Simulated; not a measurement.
Reactions of C3H10BN (`BCC(C)N`).

Computed with an electronic-structure code on PBE0-D4/def2-TZVP structures; ΔE is electronic, products minus reactants. CBS: MP2 limit from def2 TZ/QZ plus the TZ coupled-cluster correction, frozen cores. This one scheme is used for every species. Elements past krypton have def2 core potentials. For Sn outer-core shells are correlated without core-valence functions, which leaves a few kJ/mol of doubt a bond. One conformer a species, not always the lowest. Close contacts that the SMILES don't draw, and that count in the energies: Cl···B 2.10 Å in `[BH2][SnH2][CH2]Cl`.

```json
{"reaction": "`BCC(C)N` → `CCBNC`", "MP2/CBS(def2) (kcal/mol)": "-41.5"}
{"reaction": "`BCC(C)N` + NH₃ → `CC(N)CN` + BH₃", "MP2/CBS(def2) (kcal/mol)": "19.4"}
{"reaction": "`BCC(C)N` + `Cl[CH2][SnH3]` → `[BH2][SnH2][CH2]Cl` + `CC(C)N`", "MP2/CBS(def2) (kcal/mol)": "-3.1"}
{"reaction": "`BCC(C)N` + `[OH][Al]([F])[SH]` → `BC[O][Al]([F])[SH]` + `CCN`", "MP2/CBS(def2) (kcal/mol)": "19.2"}
{"reaction": "`BCC(C)N` + `BNC` → `BNB` + `CCC(C)N`", "MP2/CBS(def2) (kcal/mol)": "-32.8"}
{"reaction": "`BCC(C)N` + H₂ → `BCCN` + CH₄", "MP2/CBS(def2) (kcal/mol)": "-11.8"}
{"reaction": "`BCC(C)N` + CH₄ → `BCC(C)C` + NH₃", "MP2/CBS(def2) (kcal/mol)": "-5.9"}
{"reaction": "`BCC(C)N` → `CNB(C)C`", "MP2/CBS(def2) (kcal/mol)": "-52.8"}
{"reaction": "`BCC(C)N` + H₂ → `CCN` + `BC`", "MP2/CBS(def2) (kcal/mol)": "-11.5"}
{"reaction": "`BCC(C)N` + `C[SiH](N)S` → `B[SiH](C)S` + `CC(N)CN`", "MP2/CBS(def2) (kcal/mol)": "39.3"}
```

Q: Give the CCSD(T)/CBS values in the same order. (Estimate.)

A: the program gave: -41.4, 18.8, -1.5, 17.2, -31.7, -12.9, -5.3, -52.4, -12.7, 36.6 kcal/mol.

Largest T1 diagnostic: 0.012, for `BNC`.

Wall times of runs on species here (2 to 16 atoms): PBE0-D4/def2-TZVP relaxation (22 runs), 0.15 s to 1.8 min each; PBE0-D4/def2-TZVP vibrational analysis (18 runs), 0.15 s to 5.8 min each. They ran on 2 to 4 threads of various AMD EPYC, Arm Neoverse and Intel Xeon processors (where recorded). Some hosts were shared, and the program was a development build.
